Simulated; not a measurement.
The phosphorus ion P2+, 13 electrons, occupied as [Ne] 3s2 3p1.

Calculated with a radial shooting solver on a logarithmic mesh with Libxc functionals: Dirac Kohn-Sham, PBE, spin-unpolarised, spherical densities, point nucleus; open shells are shared between the two j in proportion to 2j + 1.

Energy parts (eV):
part                      energy
total                  -9274.772
kinetic                 9310.050
electron-nucleus      -21835.569
Hartree                 3860.072
exchange-correlation    -609.325

Orbitals (lengths in bohr, moments of r in powers of bohr; <r^-3> diverges for s and p1/2):
orbital,occ.,eigenvalue (eV),<r>,<r^-3>
1s1/2,2,-2108.202,0.1036,-
2s1/2,2,-197.5080,0.5190,-
2p1/2,2,-148.6840,0.4827,-
2p3/2,4,-147.7636,0.4849,63.09
3s1/2,2,-33.9549,1.743,-
3p1/2,0.333333,-24.3268,1.968,-
3p3/2,0.666667,-24.2477,1.973,5.466
3d3/2,0,-12.0107,2.665,0.2352
3d5/2,0,-12.0080,2.666,0.2347
4s1/2,0,-10.8147,4.225,-

The highest occupied level is 3p3/2 at -24.248 eV. For comparison, the ionisation energy in NIST's Atomic Spectra Database is 30.203 eV (measured). In exact Kohn-Sham theory the highest level is minus the ionisation energy, but local and semilocal functionals leave it too shallow, through self-interaction and a potential that decays too fast; potentials with the right tail come closer. The density falls to 0.001 e/bohr^3 at r = 3.46 bohr.

Beside tabulated values, note that spin-unpolarised runs miss the spin-polarisation part of the exchange energy of open shells.

The calculation behind this took 0.08 s of wall time on one thread (processor not recorded).
